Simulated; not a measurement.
All-electron atom: Po IV in [Hg] 6p1. Calculated with a radial shooting solver on a logarithmic mesh with Libxc functionals: Dirac Kohn-Sham, PW91, spin-unpolarised, spherical densities, finite nucleus; open shells are shared between the two j in proportion to 2j + 1; Fermi nuclear charge, rms radius 5.5628 fm.

Normalised radial functions P(r) = r R(r) (large component), r in bohr:

| r | 5d3/2 | 5f5/2 |
|---|---|---|
| 0.0009613 | 0.0000 | 0.0000 |
| 0.001128 | 0.0000 | 0.0000 |
| 0.001324 | 0.0001 | 0.0000 |
| 0.001541 | 0.0001 | 0.0000 |
| 0.001809 | 0.0001 | 0.0000 |
| 0.002122 | 0.0002 | 0.0000 |
| 0.002491 | 0.0003 | 0.0000 |
| 0.0029 | 0.0004 | 0.0000 |
| 0.003403 | 0.0006 | 0.0000 |
| 0.003993 | 0.0008 | 0.0000 |
| 0.004649 | 0.0012 | 0.0000 |
| 0.005455 | 0.0017 | 0.0000 |
| 0.006402 | 0.0025 | 0.0000 |
| 0.007512 | 0.0037 | 0.0000 |
| 0.008746 | 0.0054 | 0.0000 |
| 0.01026 | 0.0079 | 0.0000 |
| 0.01204 | 0.0116 | 0.0001 |
| 0.01413 | 0.0170 | 0.0001 |
| 0.01645 | 0.0242 | 0.0002 |
| 0.01931 | 0.0348 | 0.0003 |
| 0.02266 | 0.0496 | 0.0005 |
| 0.02659 | 0.0698 | 0.0008 |
| 0.03096 | 0.0950 | 0.0013 |
| 0.03633 | 0.1290 | 0.0023 |
| 0.04263 | 0.1710 | 0.0037 |
| 0.04963 | 0.2175 | 0.0059 |
| 0.05824 | 0.2707 | 0.0095 |
| 0.06834 | 0.3224 | 0.0149 |
| 0.0802 | 0.3631 | 0.0227 |
| 0.09337 | 0.3798 | 0.0329 |
| 0.1096 | 0.3601 | 0.0473 |
| 0.1286 | 0.2889 | 0.0653 |
| 0.1509 | 0.1597 | 0.0866 |
| 0.1757 | -0.0106 | 0.1081 |
| 0.2061 | -0.2164 | 0.1295 |
| 0.2419 | -0.4077 | 0.1455 |
| 0.2816 | -0.5282 | 0.1514 |
| 0.3305 | -0.5442 | 0.1435 |
| 0.3878 | -0.4204 | 0.1183 |
| 0.4551 | -0.1649 | 0.0750 |
| 0.5298 | 0.1593 | 0.0188 |
| 0.6218 | 0.5195 | -0.0523 |
| 0.7296 | 0.8249 | -0.1303 |
| 0.8562 | 1.0156 | -0.2093 |
| 0.9968 | 1.0657 | -0.2805 |
| 1.17 | 0.9912 | -0.3486 |
| 1.373 | 0.8256 | -0.4088 |
| 1.611 | 0.6194 | -0.4610 |
| 1.875 | 0.4275 | -0.5021 |
| 2.201 | 0.2590 | -0.5330 |
| 2.583 | 0.1381 | -0.5454 |
| 3.007 | 0.0663 | -0.5350 |
| 3.528 | 0.0260 | -0.4992 |
| 4.14 | 0.0085 | -0.4373 |
| 4.859 | 0.0022 | -0.3414 |
| 5.656 | 0.0005 | -0.2353 |
| 6.638 | 0.0001 | -0.1399 |
| 7.79 | 0.0000 | -0.0720 |
| 9.141 | 0.0000 | -0.0311 |
| 10.64 | 0.0000 | -0.0115 |
| 12.49 | 0.0000 | -0.0032 |

5d3/2: eigenvalue -64.163 eV, 2 radial nodes at r = 0.174, 0.493 bohr, <r> = 1.14 bohr, 90 % of the charge inside 1.70 bohr. 5f5/2 (empty): eigenvalue -12.190 eV, 1 radial node at r = 0.554 bohr, <r> = 3.19 bohr, 90 % of the charge inside 5.02 bohr.

Time and hardware: the calculation behind this took 0.18 s of wall time on one thread (processor not recorded).
